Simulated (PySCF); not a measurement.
HTe, charge +1, singlet, at a GFN2-xTB geometry (a state made from the parent by changing its charge) (core potentials on Te); B97M-V/def2-TZVP (PySCF).

Input for PySCF:
```python
from pyscf import gto, scf, dft

mol = gto.M(
    atom='''
Te   -0.00000000   -0.00000000   -0.03170929
H     0.00000000    0.00000000    1.64888305
''',
    basis='def2-tzvp',
    ecp={'Te': 'def2-tzvp'},
    charge=1,
    verbose=4,
)

mf = dft.RKS(mol)
mf.xc = 'b97m_v'
mf.kernel()
```

**Question.** Write the output that PySCF gives for this input, abridged.

**Answer.** 
```
PySCF version 2.14.0

[INPUT] verbose = 4
[INPUT] num. atoms = 2
[INPUT] num. electrons = 24
[INPUT] charge = 1
[INPUT] spin (= nelec alpha-beta = 2S) = 0
[INPUT] symmetry False subgroup None
[INPUT] Mole.unit = angstrom
[INPUT] Symbol           X                Y                Z      unit          X                Y                Z       unit  Magmom
[...]
nuclear repulsion = 7.55700996595046
number of shells = 20
number of NR pGTOs = 100
number of NR cGTOs = 56
basis = def2-tzvp
ecp = {'Te': 'def2-tzvp'}

******** <class 'pyscf.dft.rks.RKS'> ********
method = RKS
initial guess = minao
damping factor = 0
level_shift factor = 0
DIIS = <class 'pyscf.scf.diis.CDIIS'>
diis_start_cycle = 1
diis_space = 8
diis_damp = 0
SCF conv_tol = 1e-09
SCF conv_tol_grad = None
SCF max_cycles = 50
direct_scf = True
direct_scf_tol = 1e-13
XC library pyscf.dft.libxc version 7.1.2
    S. Lehtola, C. Steigemann, M. J. T. Oliveira, and M. A. L. Marques,  SoftwareX 7, 1–5 (2018)
XC functionals = b97m_v
    N. Mardirossian and M. Head-Gordon,  J. Chem. Phys. 142, 074111 (2015)
radial grids:
    Treutler-Ahlrichs [JCP 102, 346 (1995); DOI:10.1063/1.469408] (M4) radial grids

becke partition: Becke, JCP 88, 2547 (1988); DOI:10.1063/1.454033
pruning grids: <function nwchem_prune>
grids dens level: 3
symmetrized grids: False
atomic radii adjust function: <function treutler_atomic_radii_adjust>
** Following is NLC and NLC Grids **
NLC functional = b97m_v
radial grids:
    Treutler-Ahlrichs [JCP 102, 346 (1995); DOI:10.1063/1.469408] (M4) radial grids

becke partition: Becke, JCP 88, 2547 (1988); DOI:10.1063/1.454033
pruning grids: <function nwchem_prune>
grids dens level: 3
symmetrized grids: False
atomic radii adjust function: <function treutler_atomic_radii_adjust>
small_rho_cutoff = 0
Set gradient conv threshold to 3.16228e-05
Initial guess from minao.
tot grids = 31768
tot grids = 31768
init E= -226.746315115496

WARN: HOMO -0.898921066566011 == LUMO -0.898921066566006

cycle= 1 E= -267.137106099289  delta_E= -40.4  |g|= 2.74  |ddm|= 27.7
[...]
cycle= 2 E= -267.299400050379  delta_E= -0.162  |g|= 2.69  |ddm|= 7.59
[...]
cycle= 3 E= -268.193608236437  delta_E= -0.894  |g|= 0.232  |ddm|= 3.55
[...]
cycle= 4 E= -268.186892572374  delta_E= 0.00672  |g|= 0.322  |ddm|= 2.26
[...]
cycle= 5 E= -268.202055865247  delta_E= -0.0152  |g|= 0.139  |ddm|= 0.176
[...]
cycle= 6 E= -268.201457732791  delta_E= 0.000598  |g|= 0.153  |ddm|= 2.22
[...]
cycle= 7 E= -268.202150486427  delta_E= -0.000693  |g|= 0.141  |ddm|= 0.0513
[...]
cycle= 8 E= -268.202131658156  delta_E= 1.88e-05  |g|= 0.141  |ddm|= 0.000474
[...]
cycle= 9 E= -268.202876562392  delta_E= -0.000745  |g|= 0.124  |ddm|= 2.23

WARN: HOMO -0.494206554509726 == LUMO -0.493861178835088

cycle= 10 E= -268.203141628779  delta_E= -0.000265  |g|= 0.117  |ddm|= 0.318

WARN: HOMO -0.49420507773211 == LUMO -0.49353362763134

cycle= 11 E= -268.203234454718  delta_E= -9.28e-05  |g|= 0.117  |ddm|= 1.29
[...]
cycle= 12 E= -268.202934479817  delta_E= 0.0003  |g|= 0.125  |ddm|= 2.05
[...]
cycle= 13 E= -268.202975309868  delta_E= -4.08e-05  |g|= 0.123  |ddm|= 2.23

WARN: HOMO -0.49294115062773 == LUMO -0.492143195214989

cycle= 14 E= -268.203190160612  delta_E= -0.000215  |g|= 0.118  |ddm|= 0.16

WARN: HOMO -0.492716152268533 == LUMO -0.492017884579317

cycle= 15 E= -268.203209655499  delta_E= -1.95e-05  |g|= 0.117  |ddm|= 2.16
[...]
cycle= 16 E= -268.20226144351  delta_E= 0.000948  |g|= 0.14  |ddm|= 0.287

WARN: HOMO -0.493532531845555 == LUMO -0.493096444997947

cycle= 17 E= -268.20322294512  delta_E= -0.000962  |g|= 0.116  |ddm|= 0.198
[...]
cycle= 18 E= -268.201263307407  delta_E= 0.00196  |g|= 0.161  |ddm|= 2.23
[...]
cycle= 19 E= -268.19804974816  delta_E= 0.00321  |g|= 0.215  |ddm|= 0.0623
[...]
cycle= 20 E= -268.202437171253  delta_E= -0.00439  |g|= 0.136  |ddm|= 0.0805
[...]
cycle= 21 E= -268.200169570189  delta_E= 0.00227  |g|= 0.18  |ddm|= 2.23
[...]
cycle= 22 E= -268.202646338318  delta_E= -0.00248  |g|= 0.13  |ddm|= 0.0519
[...]
cycle= 23 E= -268.198600598225  delta_E= 0.00405  |g|= 0.206  |ddm|= 2.24
[...]
cycle= 24 E= -268.200639926339  delta_E= -0.00204  |g|= 0.172  |ddm|= 0.0352
[...]
cycle= 25 E= -268.201301035412  delta_E= -0.000661  |g|= 0.159  |ddm|= 2.24

WARN: HOMO -0.494454876199729 == LUMO -0.49391786597058

cycle= 26 E= -268.203229765411  delta_E= -0.00193  |g|= 0.117  |ddm|= 0.833
[...]
cycle= 27 E= -268.201504116857  delta_E= 0.00173  |g|= 0.155  |ddm|= 2.05
[...]
cycle= 28 E= -268.202503483291  delta_E= -0.000999  |g|= 0.134  |ddm|= 0.0209
[...]
cycle= 29 E= -268.200720096585  delta_E= 0.00178  |g|= 0.171  |ddm|= 2.23
[...]
cycle= 30 E= -268.199467896029  delta_E= 0.00125  |g|= 0.192  |ddm|= 0.0196
[...]
cycle= 31 E= -268.19922837441  delta_E= 0.00024  |g|= 0.196  |ddm|= 0.00385
[...]
cycle= 32 E= -268.200521472103  delta_E= -0.00129  |g|= 0.174  |ddm|= 0.0217
[...]
cycle= 33 E= -268.200434226329  delta_E= 8.72e-05  |g|= 0.176  |ddm|= 2.24
[...]
cycle= 34 E= -268.200452255474  delta_E= -1.8e-05  |g|= 0.176  |ddm|= 0.00791
[...]
cycle= 35 E= -268.203024629238  delta_E= -0.00257  |g|= 0.121  |ddm|= 0.301
[...]
cycle= 36 E= -268.202132712057  delta_E= 0.000892  |g|= 0.142  |ddm|= 0.17
[...]
cycle= 37 E= -268.196837807744  delta_E= 0.00529  |g|= 0.231  |ddm|= 0.138
[...]
cycle= 38 E= -268.200400105726  delta_E= -0.00356  |g|= 0.176  |ddm|= 2.25
[...]
cycle= 39 E= -268.198941112866  delta_E= 0.00146  |g|= 0.201  |ddm|= 0.0224
[...]
cycle= 40 E= -268.202517641822  delta_E= -0.00358  |g|= 0.133  |ddm|= 2.23
[...]
cycle= 41 E= -268.199090282552  delta_E= 0.00343  |g|= 0.199  |ddm|= 2.23
[...]
cycle= 42 E= -268.202236175073  delta_E= -0.00315  |g|= 0.14  |ddm|= 0.0766
[...]
cycle= 43 E= -268.203010845562  delta_E= -0.000775  |g|= 0.121  |ddm|= 0.125
[...]
cycle= 44 E= -268.202765540536  delta_E= 0.000245  |g|= 0.128  |ddm|= 0.623
[...]
cycle= 45 E= -268.198006346285  delta_E= 0.00476  |g|= 0.215  |ddm|=  2.2
[...]
cycle= 46 E= -268.197989194621  delta_E= 1.72e-05  |g|= 0.215  |ddm|= 0.000307
[...]
cycle= 47 E= -268.198096868779  delta_E= -0.000108  |g|= 0.214  |ddm|= 0.0194
[...]
cycle= 48 E= -268.199853557867  delta_E= -0.00176  |g|= 0.186  |ddm|= 0.0495
[...]
cycle= 49 E= -268.198591553068  delta_E= 0.00126  |g|= 0.206  |ddm|= 0.0314
[...]
cycle= 50 E= -268.201279321675  delta_E= -0.00269  |g|= 0.16  |ddm|= 2.24
SCF not converged.
SCF energy = -268.201279321675
```

Convergence was not reached.
